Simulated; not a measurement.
Consider the isomerisation: `C=C[SiH]1CN1` → `CC([SiH3])=C=N`.

Isolated molecules relaxed with PBE0-D4/def2-TZVP; ΔE leaves out vibrations. CCSD(T)/CBS adds triple-zeta CCSD(T) − MP2 to the extrapolated MP2 energy (def2 sets, frozen cores). Functionals use def2-TZVPP. Each species was taken in one conformer, which may not be the lowest.

```csv
level,ΔE (kJ/mol)
PBE0,-16.2
CCSD/CBS(def2),-6.3
```

(1) What does CCSD(T)/CBS give? (Best estimate.)

Largest T1 diagnostic among the species: 0.014.

## Answers

(1) The program gave: -7.3 kJ/mol. The listed levels differ from it by -8.9, 1.0 kJ/mol.

In def2-TZVPP, CCSD(T) changes the Hartree–Fock value by +19.9 kJ/mol (the triples alone add −1.0 kJ/mol) and MP2 changes it by +20.7 kJ/mol. From PBE to PBE0 (25 % exact exchange), in def2-TZVPP and without D4, ΔE moves by +7.3 kJ/mol.

CCSD(T)/CBS has its own doubt, a few kJ/mol and more with outer-core shells, so smaller differences from it don't rank the levels.

Wall times of runs on species here (12 atoms): PBE0-D4/def2-TZVPP single point (2 runs), 1.2 to 2.3 s each; PBE0-D4/def2-TZVP vibrational analysis, 71 s. They ran on 4 threads of Intel Xeon Platinum 8488C (where recorded). Some hosts were shared with other jobs. The program was a development build.
